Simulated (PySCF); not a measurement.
Predicted microwave data (PySCF 2.14.0, PBE0-D3(BJ)/def2-SVP geometry optimisation, gas phase) for one isomer of C5H5NO:

* Rotational constants: A = 8131, B = 2044, C = 1633 MHz
* Dipole components: |μa| = 3.02 D, |μb| = 0.96 D, |μc| = 0.00 D
* Inertial defect: 0.00 u·Å²
* κ: -0.87

**Question.** Which structure is it? (One computed conformer of each.)
A. `[OH:1][c:2]1[cH:3][cH:4][cH:5][n:6][cH:7]1` with H–O1–C2–C3 180°
B. `[H]/[N:1]=[CH:2]\[c:3]1[cH:4][cH:5][cH:6][o:7]1` with N1–C2–C3–C4 0°
C. `[CH:1]#[C:2]/[CH:3]=[CH:4]\[NH:5][CH:6]=[O:7]` with C3–C4–N5–C6 -179°, C4–N5–C6–O7 0°
D. `[OH:1][c:2]1[cH:3][cH:4][cH:5][cH:6][n:7]1` with H–O1–C2–C3 180° (2-hydroxypyridine)
E. `[OH:1][c:2]1[cH:3][cH:4][n:5][cH:6][cH:7]1` with H–O1–C2–C3 180° (4-hydroxypyridine)

**Answer.** B. It is [H]/N=C\c1ccco1, an asymmetric top, point group Cs. The candidates at the same level (rigid rotor, commonest isotopes):

| SMILES | A (MHz) | B (MHz) | C (MHz) | μa (D) | μb (D) | μc (D) | Δ (u·Å²) | point group | rotor |
| --- | --- | --- | --- | --- | --- | --- | --- | --- | --- |
| [H]/N=C\c1ccco1 | 8131 | 2044 | 1633 | 3.02 | 0.96 | 0.00 | 0.00 | Cs | asymmetric top |
| C#C/C=C\NC=O | 9253 | 1301 | 1141 | 1.85 | 1.83 | 0.04 | -0.01 | – | near-prolate asymmetric top |
| Oc1ccccn1 | 5855 | 2781 | 1885 | 0.98 | 0.33 | 0.00 | 0.00 | Cs | asymmetric top |
| Oc1cccnc1 | 5851 | 2704 | 1849 | 1.29 | 0.54 | 0.00 | 0.00 | Cs | asymmetric top |
| Oc1ccncc1 | 6008 | 2648 | 1838 | 2.50 | 1.37 | 0.00 | 0.00 | Cs | asymmetric top |

`Oc1ccccn1` has B 36 % too high; `Oc1cccnc1` has B 32 % too high; `Oc1ccncc1` has B 30 % too high; `C#C/C=C\NC=O` has B 36 % too low. In the right answer the mirror of this Cs structure is the ab plane, so μc vanishes by symmetry. No structure here is proved a minimum.

Timing: 5 timed runs behind this (PBE0-D3(BJ)/def2-SVP geometry optimisation; inputs of 12 atoms) took 26 to 46 s of wall time each (median 32 s), on one thread of Intel Xeon Platinum 8488C (where recorded). Some hosts were shared, so the times are rough.
